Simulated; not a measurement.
A basis-limit estimate, worked out

An elementary step of C3H11AlS, closed shell (C₃H₉Al ([CH3][Al]([CH3])[CH3]) + H₂S → C₂H₇AlS ([CH3][Al]([CH3])[SH]) + CH₄; Al–C, H–S broken or loosened, Al–S, C–H formed or tightened). “Start” and “end” are the PBE0-D4/def2-TZVP structures reached by relaxing down either side of its saddle point, with the molecules still in contact.

Computed with an electronic-structure code (basis: def2-TZVPP and def2-QZVPP); correlated methods freeze the cores.

Energies in eV:

| quantity | end | start |
| --- | --- | --- |
| Hartree–Fock, triple zeta (X = 3) | -20669.43266 | -20668.24849 |
| Hartree–Fock, quadruple zeta (X = 4) | -20670.09623 | -20668.91193 |
| MP2 correlation, X = 3 | -22.31907 | -22.48109 |
| MP2 correlation, X = 4 | -23.86001 | -24.00654 |
| CCSD(T) correlation, X = 3 | -25.21958 | -25.40499 |

Q: Work out the step energy at the basis limit: extrapolate Hartree–Fock as E(X) = E∞ + A exp(−7.88 √X) and the MP2 correlation as E(X) = E∞ + B X^−2.97 (the exponents that Neese and Valeev fitted for def2-TZVPP and QZVPP), then add CCSD(T) − MP2 in triple zeta.

A: Each step is linear, so take the differences first (end − start): Hartree–Fock -1.18417 (X = 3) and -1.18430 (X = 4); MP2 correlation 0.16202 and 0.14653; CCSD(T) correlation 0.18541.
Two points give E∞ = E(4) + w [E(4) − E(3)], with w = 1/(exp(7.88 (2 − √3)) − 1) = 0.1377 for Hartree–Fock and w = 1/((4/3)^2.97 − 1) = 0.7407 for the correlation.
Hartree–Fock: -1.18430 + 0.1377 × (-0.00013) = -1.1843 eV.
MP2 correlation: 0.14653 + 0.7407 × (-0.01549) = 0.1351 eV.
CCSD(T) − MP2: 0.18541 − 0.16202 = 0.0234 eV.
Sum: -1.1843 + 0.1351 + 0.0234 = -1.0258 eV, or -23.66 kcal/mol. Plain CCSD(T) in triple zeta gives -0.9988 eV, so the larger basis shifts the result by -0.0270 eV.

No T1 diagnostic of these runs exceeds 0.010.

Exchanges of this kind with a chalcogen hydride build sulfide and selenide films.

Labels in which every atom is bracketed show which atoms are joined, not bond orders.

For scale, one of the runs: CCSD(T)/def2-TZVPP, 331 basis functions, launched by `dft run in.yaml --threads 8 --pin off --events-out ev --progress --plain --max-ram 19148MiB`. The run took 5 min on 8 CPU threads of an Arm Neoverse V1 (shared host), with 14 GiB of host memory at its peak.
